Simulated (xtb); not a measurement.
xtb input (GFN1-xTB):

```bash
xtb mol.xyz --gfn 1 --sp --chrg 0 --uhf 2
```
mol.xyz:
```
1

Er     0.00000000     0.00000000     0.00000000
```

Output:

```
-----------------------------------------------------------
     |                   =====================                   |
     |                           x T B                           |
     |                   =====================                   |
     |                         S. Grimme                         |
     |          Mulliken Center for Theoretical Chemistry        |
     |                    University of Bonn                     |
      -----------------------------------------------------------

   xtb is free software: you can redistribute it and/or modify it under
   the terms of the GNU Lesser General Public License as published by
   the Free Software Foundation, either version 3 of the License, or
   (at your option) any later version.

   xtb is distributed in the hope that it will be useful,
   but WITHOUT ANY WARRANTY; without even the implied warranty of
   MERCHANTABILITY or FITNESS FOR A PARTICULAR PURPOSE.  See the
   GNU Lesser General Public License for more details.

   Cite this work as:
   * C. Bannwarth, E. Caldeweyher, S. Ehlert, A. Hansen, P. Pracht,
     J. Seibert, S. Spicher, S. Grimme, WIREs Comput. Mol. Sci., 2020, 11,
     e01493. DOI: 10.1002/wcms.1493

   for GFN2-xTB:
   * C. Bannwarth, S. Ehlert and S. Grimme., J. Chem. Theory Comput., 2019,
     15, 1652-1671. DOI: 10.1021/acs.jctc.8b01176
   for GFN1-xTB:
   * S. Grimme, C. Bannwarth, P. Shushkov, J. Chem. Theory Comput., 2017,
     13, 1989-2009. DOI: 10.1021/acs.jctc.7b00118
   for GFN0-xTB:
   * P. Pracht, E. Caldeweyher, S. Ehlert, S. Grimme, ChemRxiv, 2019, preprint.
     DOI: 10.26434/chemrxiv.8326202.v1
   for GFN-FF:
   * S. Spicher and S. Grimme, Angew. Chem. Int. Ed., 2020, 59, 15665-15673.
     DOI: 10.1002/anie.202004239

   for ALPB and GBSA implicit solvation:
   * S. Ehlert, M. Stahn, S. Spicher, S. Grimme, J. Chem. Theory Comput.,
     2021, 17, 4250-4261. DOI: 10.1021/acs.jctc.1c00471

   for ddCOSMO and CPCM-X implicit solvation:
   * M. Stahn, S. Ehlert, S. Grimme, J. Phys. Chem. A,
     2023, XX, XXXX-XXXX. DOI: 10.1021/acs.jpca.3c04382

   for DFT-D4:
   * E. Caldeweyher, C. Bannwarth and S. Grimme, J. Chem. Phys., 2017,
     147, 034112. DOI: 10.1063/1.4993215
   * E. Caldeweyher, S. Ehlert, A. Hansen, H. Neugebauer, S. Spicher,
     C. Bannwarth and S. Grimme, J. Chem. Phys., 2019, 150, 154122.
     DOI: 10.1063/1.5090222
   * E. Caldeweyher, J.-M. Mewes, S. Ehlert and S. Grimme, Phys. Chem. Chem. Phys.
     2020, 22, 8499-8512. DOI: 10.1039/D0CP00502A

   for sTDA-xTB:
   * S. Grimme and C. Bannwarth, J. Chem. Phys., 2016, 145, 054103.
     DOI: 10.1063/1.4959605

   in the mass-spec context:
   * V. Asgeirsson, C. Bauer and S. Grimme, Chem. Sci., 2017, 8, 4879.
     DOI: 10.1039/c7sc00601b
   * J. Koopman and S. Grimme, ACS Omega 2019, 4, 12, 15120-15133.
     DOI: 10.1021/acsomega.9b02011

   for metadynamics refer to:
   * S. Grimme, J. Chem. Theory Comput., 2019, 155, 2847-2862
     DOI: 10.1021/acs.jctc.9b00143

   for SPH calculations refer to:
   * S. Spicher and S. Grimme, J. Chem. Theory Comput., 2021, 17, 1701-1714
     DOI: 10.1021/acs.jctc.0c01306

   for ONIOM refer to:
   * C. Plett, A. Katbashev, S. Ehlert, S. Grimme, M. Bursch,
     Phys. Chem. Chem. Phys., 2023, 25, 17860-17868. DOI: 10.1039/D3CP02178E

   for DIPRO refer to:
   * J. Kohn, N. Gildemeister, S. Grimme, D. Fazzi, A. Hansen,
     J. Chem. Phys., 2023, just accepted.

   for PTB refer to:
   * S. Grimme, M. Mueller, A. Hansen, J. Chem. Phys., 2023, 158, 124111.
     DOI: 10.1063/5.0137838

   with help from (in alphabetical order)
   P. Atkinson, C. Bannwarth, F. Bohle, G. Brandenburg, E. Caldeweyher
   M. Checinski, S. Dohm, S. Ehlert, S. Ehrlich, I. Gerasimov, C. Hölzer
   A. Katbashev, J. Kohn, J. Koopman, C. Lavigne, S. Lehtola, F. März, M. Müller,
   F. Musil, H. Neugebauer, J. Pisarek, C. Plett, P. Pracht, F. Pultar,
   J. Seibert, P. Shushkov, S. Spicher, M. Stahn, M. Steiner, T. Strunk,
   J. Stückrath, T. Rose, and J. Unsleber

   ID    Z sym.   atoms
    1   68 Er     1

           -------------------------------------------------
          |                Calculation Setup                |
           -------------------------------------------------

           -------------------------------------------------
          |                 G F N 1 - x T B                 |
           -------------------------------------------------

        Reference                      10.1021/acs.jctc.7b00118
      * Hamiltonian:
        H0-scaling (s, p, d)           1.850000    2.250000    2.000000
        zeta-weighting                 0.000000
      * Dispersion:
        s8                             2.400000
        a1                             0.630000
        a2                             5.000000
        s9                             0.000000
      * Repulsion:
        kExp                           1.500000
        rExp                           1.000000
      * Coulomb:
        alpha                          2.000000
        third order                    atomic
        anisotropic                    false
      * Halogen bond correction:
        rad-scale                      1.300000
        damping                        0.440000

          ...................................................
          :                      SETUP                      :
          :.................................................:
          :  # basis functions                  10          :
          :  # atomic orbitals                   9          :
          :  # shells                            3          :
          :  # electrons                         3          :
          :  # halogen bonds                     0          :
          :  max. iterations                   250          :
          :  Hamiltonian                  GFN1-xTB          :
          :  restarted?                      false          :
          :  GBSA solvation                  false          :
          :  PC potential                    false          :
          :  electronic temp.          300.0000000     K    :
          :  accuracy                    1.0000000          :
          :  -> integral cutoff          0.2500000E+02      :
          :  -> integral neglect         0.1000000E-07      :
          :  -> SCF convergence          0.1000000E-05 Eh   :
          :  -> wf. convergence          0.2000000E-04 e    :
          :  Broyden damping             0.4000000          :
          :  net charge                          0          :
          :  unpaired electrons                  2          :
          ...................................................

 iter      E             dE          RMSdq      gap      omega  full diag
   1     -0.6134386 -0.613439E+00  0.164E-09    0.00       0.0  T
   2     -0.6134386  0.000000E+00  0.131E-09    0.00       0.0  T
   3     -0.6134386  0.000000E+00  0.101E-09    0.00       0.0  T

   *** convergence criteria satisfied after 3 iterations ***

         #    Occupation            Energy/Eh            Energy/eV
      -------------------------------------------------------------
         1        2.0000           -0.2290589              -6.2330
         2        0.2000           -0.1529437              -4.1618 (HOMO)
         3        0.2000           -0.1529437              -4.1618 (LUMO)
         4        0.2000           -0.1529437              -4.1618
         5        0.2000           -0.1529437              -4.1618
         6        0.2000           -0.1529437              -4.1618
         7                         -0.0074452              -0.2026
       ...                                ...                  ...
         9                         -0.0074452              -0.2026
      -------------------------------------------------------------
                  HL-Gap            0.0000000 Eh            0.0000 eV
             Fermi-level           -0.1726310 Eh           -4.6975 eV

 transition dipole moment (au) for excitation:           1           2
     X       Y       Z
   0.0000   0.0000   0.0000  total (au/Debye):    0.000   0.000
 dE (eV)             :    2.071
 oscillator strength :  0.00000E+00

 SCC (total)                   0 d,  0 h,  0 min,  0.001 sec
 SCC setup                      ...        0 min,  0.000 sec (  5.422%)
 Dispersion                     ...        0 min,  0.000 sec (  1.734%)
 classical contributions        ...        0 min,  0.000 sec (  0.333%)
 integral evaluation            ...        0 min,  0.000 sec ( 23.773%)
 iterations                     ...        0 min,  0.000 sec ( 31.464%)
 molecular gradient             ...        0 min,  0.000 sec (  1.447%)
 printout                       ...        0 min,  0.001 sec ( 35.115%)

         :::::::::::::::::::::::::::::::::::::::::::::::::::::
         ::                     SUMMARY                     ::
         :::::::::::::::::::::::::::::::::::::::::::::::::::::
         :: total energy              -0.613438563415 Eh    ::
         :: gradient norm              0.000000000000 Eh/a0 ::
         :: HOMO-LUMO gap              0.000000000000 eV    ::
         ::.................................................::
         :: SCC energy                -0.613438563415 Eh    ::
         :: -> electrostatic           0.000000000000 Eh    ::
         :: repulsion energy           0.000000000000 Eh    ::
         :: dispersion energy          0.000000000000 Eh    ::
         :: halogen bond corr.         0.000000000000 Eh    ::
         :: add. restraining           0.000000000000 Eh    ::
         :: total charge              -0.000000000083 e     ::
         :::::::::::::::::::::::::::::::::::::::::::::::::::::

           -------------------------------------------------
          |                Property Printout                |
           -------------------------------------------------

    * Orbital Energies and Occupations

         #    Occupation            Energy/Eh            Energy/eV
      -------------------------------------------------------------
         1        2.0000           -0.2290589              -6.2330
         2        0.2000           -0.1529437              -4.1618 (HOMO)
         3        0.2000           -0.1529437              -4.1618 (LUMO)
         4        0.2000           -0.1529437              -4.1618
         5        0.2000           -0.1529437              -4.1618
         6        0.2000           -0.1529437              -4.1618
         7                         -0.0074452              -0.2026
         8                         -0.0074452              -0.2026
         9                         -0.0074452              -0.2026
      -------------------------------------------------------------
                  HL-Gap            0.0000000 Eh            0.0000 eV
             Fermi-level           -0.1726310 Eh           -4.6975 eV

  Mulliken/CM5 charges         n(s)   n(p)   n(d)
     1Er   -0.00000 -0.00000   2.000  0.000  1.000

Wiberg/Mayer (AO) data.
largest (>0.10) Wiberg bond orders for each atom

 ---------------------------------------------------------------------------
     #   Z sym  total        # sym  WBO       # sym  WBO       # sym  WBO
 ---------------------------------------------------------------------------
     1  68 Er   0.000
 ---------------------------------------------------------------------------

 dipole moment from electron density (au)
     X       Y       Z
   0.0000   0.0000   0.0000  total (Debye):    0.000

           -------------------------------------------------
          | TOTAL ENERGY               -0.613438563415 Eh   |
          | GRADIENT NORM               0.000000000000 Eh/α |
          | HOMO-LUMO GAP               0.000000000000 eV   |
           -------------------------------------------------

------------------------------------------------------------------------
Note: The following floating-point exceptions are signalling: IEEE_DENORMAL
normal termination of xtb
------------------------------------------------------------------------
 total:
 SCF:
```

GFN1-xTB keeps the 4f electrons in the core and gives Er three valence electrons, so the two unpaired electrons requested with `--uhf 2` cannot be realised. The run ends in 6s²5d¹, with one electron spread evenly over the five d orbitals. The energy and the zero gap belong to this model configuration, not to the 4f¹²6s² triplet ground state of the real atom.
